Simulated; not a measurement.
Candidate structures and what became of them. [Hf(OH)4]+. Multiplicity 2 throughout.

Atoms are numbered as in this force-field geometry, which each start damages in one way:

```xyz
9

Hf     0.0315    -0.2137    -0.0353
O      1.5454    -0.4388    -1.1087
H      2.1480     0.3134    -1.1320
O      0.4427     0.0122     1.7732
H      0.3487     0.9375     2.0292
O     -0.6172     1.4451    -0.6073
H     -1.0808     1.3845    -1.4536
O     -1.3101    -1.5126    -0.1567
H     -1.5084    -1.9275     0.6912
```
Charge +1, spin multiplicity 2.

Method: PBE0/def2-TZVP with def2 ECPs, unrestricted.

```
                                          start  first stationary point                                     final structure  point group  ΔE (kcal/mol)
-  --------------------------------------------  ----------------------  --------------------------------------------------  -----------  -------------
A                all coordinates scaled by 1.25                 minimum  lost Hf–H, Hf–H, Hf–H, Hf–H (bonds: 4 Hf–O, 4 H–O)           C2            0.0
B                all coordinates scaled by 0.88                 minimum  lost Hf–H, Hf–H, Hf–H, Hf–H (bonds: 4 Hf–O, 4 H–O)           C2            0.0
C  every atom displaced at random, sigma 0.30 A                 minimum  lost Hf–H, Hf–H, Hf–H, Hf–H (bonds: 4 Hf–O, 4 H–O)           C2            0.0
D  every atom displaced at random, sigma 0.10 A                 minimum  lost Hf–H, Hf–H, Hf–H, Hf–H (bonds: 4 Hf–O, 4 H–O)           C2            0.0
E  every atom displaced at random, sigma 0.40 A                 minimum  lost Hf–H, Hf–H, Hf–H, Hf–H (bonds: 4 Hf–O, 4 H–O)           C2            0.0
```

The "lost Hf–H" entries are not real bonds: in the force-field geometry the four hydroxyl hydrogens lie just inside the distance cutoff from Hf, and on relaxation they move outside it. Every start ends with all four Hf–O and all four O–H bonds intact.
ΔE is the electronic energy of the final structure above the lowest one found. Bonds are judged by distance (1.2 times the sum of covalent radii, 1.32 for bridging hydrogen, 1.5 where pieces are held stiffly; atoms across a flat four-ring of two O, N, S or halogen bridges, and doubly bridged s-block atoms, are not joined). An optimiser finds the nearest stationary point, so a lower structure may exist.
Spin–orbit coupling is left out, which matters for heavy atoms. The multiplicity was held at 2; other spin states were not compared, and one may lie lower.
